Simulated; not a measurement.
The numbers below are computed, except where a source is named.
All-electron atom: Hg3+ in [Kr] 4d10 4f14 5s2 5p5.5 5d9.5 (fractional occupations, a model configuration). Code: a radial shooting solver on a logarithmic mesh with Libxc functionals. Model: Dirac Kohn-Sham, PBEsol, spin-unpolarised, spherical densities, finite nucleus; open shells fill j = l - 1/2 first; Fermi nuclear charge, rms radius 5.4648 fm.

Normalised radial functions P(r) = r R(r) (large component), r in bohr:

| r | 5s1/2 |
|---|---|
| 0.001801 | 0.1299 |
| 0.002421 | 0.1554 |
| 0.003281 | 0.1823 |
| 0.004412 | 0.2058 |
| 0.005979 | 0.2211 |
| 0.008039 | 0.2185 |
| 0.01089 | 0.1859 |
| 0.01476 | 0.1104 |
| 0.01985 | -0.0097 |
| 0.0269 | -0.1663 |
| 0.03617 | -0.3026 |
| 0.04902 | -0.3367 |
| 0.06644 | -0.1734 |
| 0.08932 | 0.1619 |
| 0.1211 | 0.4642 |
| 0.1628 | 0.3788 |
| 0.2206 | -0.1827 |
| 0.2989 | -0.6892 |
| 0.4019 | -0.4421 |
| 0.5447 | 0.4901 |
| 0.7323 | 1.1983 |
| 0.9925 | 1.1358 |
| 1.334 | 0.6163 |
| 1.808 | 0.1909 |
| 2.451 | 0.0314 |
| 3.295 | 0.0025 |
| 4.466 | 0.0001 |
| 6.004 | 0.0000 |
| 8.138 | 0.0000 |

5s1/2: eigenvalue -152.93 eV, 4 radial nodes at r = 0.0194, 0.0783, 0.203, 0.470 bohr, <r> = 0.900 bohr, 90 % of the charge inside 1.28 bohr.

The calculation behind this took 0.17 s on one thread (processor not recorded).
